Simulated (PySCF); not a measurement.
Compounds:

A. SMILES CO[C@@H]1C[C@]1(C)C(=O)F
B. SMILES Cc1pcpc([SiH3])p1
C. `InChI=1S/C7H9NSi/c1-3-9(2)5-7(4-8)6-9/h1,7H,5-6H2,2H3/t7-,9+`

Spectrum 1. $^{13}$C{$^{1}$H} NMR (computed): δ 210.2 (C), 197.3 (C), 187.3 (CH), 32.3 (CH3).

Spectrum 2. $^{13}$C{$^{1}$H} NMR (computed): δ 174.5 (C), 74.4 (CH), 61.2 (CH3), 25.9 (C), 25.7 (CH2), 20.9 (CH3).

Spectrum 3. $^{13}$C{$^{1}$H} NMR (computed): δ 129.4 (C), 106.9 (CH), 89.7 (C), 25.5 (CH2), 17.1 (CH), 1.1 (CH3).

PySCF 2.14 calculation with GFN2-xTB structure and NMR shieldings at PBE0/pcSseg-1/GIAO; isolated molecule, one conformer, equivalent nuclei averaged, non-relativistic.

Scale: $^{13}$C (σref 186.93) against TMS (reference shieldings calculated alike). Splittings of carbon signals by F and P are missing where no couplings were computed. Shifts are as computed. Against solution values, carbons near 30 ppm lie about +3 ppm off and those near 130 ppm about +5 ppm. Of 1211 compounds with measured shifts, 218 miss one by over three times the rms of a fit or turn the order of signals round; such compounds aren't used in these exercises.

Problem. Match each spectrum to its structure.

Solution. 1–B, 2–A, 3–C.

- Spectrum 1 (B): 4 $^{13}$C signals; δC 32.3 is a methyl carbon on an aromatic ring; δC 210.2 is a substituted aromatic carbon.
- Spectrum 2 (A): 6 $^{13}$C signals; δC 74.4 is a three-membered-ring carbon; δC 61.2 is a methyl carbon bonded to O.
- Spectrum 3 (C): 6 $^{13}$C signals; δC 129.4 is a nitrile carbon; δC 89.7 is an alkyne carbon.

Timing: 3 timed runs behind this (PBE0/pcSseg-1 NMR shielding; inputs of 15 to 18 atoms) needed 38 s to 2.1 min of wall time each, on one thread of Intel Xeon at 2.5 GHz (where recorded). Some hosts were shared, so the times are rough.
